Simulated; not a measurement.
Ideal-gas functions of C2H4FGeN, SMILES `N#C[CH2][GeH2][F]` at 400 K and 1 bar, from a frequency run at PBE0-D4/def2-TZVP.

Molar mass 133.67 g/mol, point group Cs (symmetry number 1), electronic degeneracy 1, moments of inertia 42.811, 313.284, 346.235 u Å². Harmonic wavenumbers (cm⁻¹, unscaled): 47, 99, 203, 383, 452, 467, 633, 650, 700, 791, 807, 865, 978, 1157, 1166, 1431, 2189, 2203, 2371, 3086, 3142.

Use S(trans) = R[1.5 ln M + 2.5 ln T − 1.1517]; rotational temperatures θ = 24.2544 K / I; S(rot) = R[ln(√π/σ · √(T³/θAθBθC)) + 1.5]; for each mode x = 1.438777 ν̃/T, S = R[x/(eˣ − 1) − ln(1 − e⁻ˣ)] and H = RT x/(eˣ − 1); 1 cm⁻¹ = 0.0119627 kJ/mol; R = 8.31446 J/(mol·K).

Question: By hand: the entropy, in J/(mol·K).

Answer: Translation 176.0. Rotation: θ = 0.5665, 0.0774, 0.0701 K, giving 116.0. Vibration, mode by mode: 23.10, 16.94, 11.11, 6.28, 5.13, 4.92, 3.06, 2.92, 2.54, 1.96, 1.87, 1.58, 1.14, 0.68, 0.66, 0.30, 0.03, 0.03, 0.02, 0.00, 0.00, in all 84.3. Electronic 0.0. Sum 376.3 J/(mol·K).

Question: By hand: H − E and G − E in kJ/mol, counted from the electronic energy.

Answer: Zero-point energy ½ × 23820 × 0.0119627 = 142.5; thermal vibration 17.2; translation, rotation and pV give 4 RT = 13.3. H − E = 173.0 kJ/mol, and G − E = 173.0 − 400 × 376.3/1000 = 22.5 kJ/mol.

Vibration gives 22 % of the entropy, 40.0 J/(mol·K) of it from the modes under 150 cm⁻¹: soft modes count most, and the harmonic formula is weakest for them. The sum counts one conformer and one mirror image; others add a mixing term.

Wall-clock times of runs on this molecule (9 atoms): PBE0-D4/def2-TZVP relaxation, 23 s; PBE0-D4/def2-TZVP vibrational analysis, 2.2 min. They ran on 4 threads of Arm Neoverse V1. The hosts were shared, so the times are rough. The program was a development build.
